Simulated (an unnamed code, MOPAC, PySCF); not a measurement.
Noncovalent pair: NH3 (SMILES N) (first 4 atoms) with CHF3 (SMILES FC(F)F); geometry from B3LYP-D3(BJ)/def2-TZVP, rigid monomers moved along the line of their centres of mass till N1···H9 is 3.17 Å.
(charge 0, multiplicity 1):
```json
[
 {"atom": "N", "x (Å)": "-0.0733", "y (Å)": "-0.1000", "z (Å)": "0.0294"},
 {"atom": "H", "x (Å)": "0.7195", "y (Å)": "-0.6063", "z (Å)": "-0.3493"},
 {"atom": "H", "x (Å)": "-0.9114", "y (Å)": "-0.5810", "z (Å)": "-0.2784"},
 {"atom": "H", "x (Å)": "-0.0779", "y (Å)": "0.8174", "z (Å)": "-0.4029"},
 {"atom": "F", "x (Å)": "1.3217", "y (Å)": "0.5336", "z (Å)": "4.6933"},
 {"atom": "C", "x (Å)": "0.0986", "y (Å)": "0.1562", "z (Å)": "4.2773"},
 {"atom": "F", "x (Å)": "-0.7911", "y (Å)": "1.0531", "z (Å)": "4.7416"},
 {"atom": "F", "x (Å)": "-0.1810", "y (Å)": "-1.0336", "z (Å)": "4.8407"},
 {"atom": "H", "x (Å)": "0.0579", "y (Å)": "0.0925", "z (Å)": "3.1879"}
]
```

Interaction energies are E(AB) − E(A) − E(B) at the monomers' geometry in the complex; basis-set methods are counterpoise corrected. Rows marked so take none.

Rows in 3-21G, 6-311+G**, 6-31G* carry no dispersion term and start afresh at each structure (6-31G* with six Cartesian d functions). The state that PM7 reach isn't checked; PM7 holds dispersion and hydrogen-bond terms.

Programs: unnamed code; MOPAC for PM7 (differences of heats of formation); PySCF for 3-21G rows, 6-311+G** rows, 6-31G* rows, the dispersion terms. Values without a source in brackets are computed.

| level | interaction energy (kJ/mol) |
|---|---|
| PM7 | -12.1 |
| HF/aug-cc-pVTZ | -10.6 |
| PBE/def2-TZVPPD | -10.2 |
| BP86/6-31G* (no counterpoise) | -12.0 |
| r2SCAN/def2-TZVPPD | … |
| r2SCAN-D4/def2-TZVPPD | -10.1 |
| B3LYP/3-21G (no counterpoise) | … |
| B3LYP/6-311+G** (no counterpoise) | -11.9 |
| B3LYP-D3(BJ)/def2-TZVPPD | -10.9 |

Question: Some entries are withheld; supply them.

Answer: 
- r2SCAN/def2-TZVPPD, interaction energy (kJ/mol): -9.5
- B3LYP/3-21G (no counterpoise), interaction energy (kJ/mol): -18.0
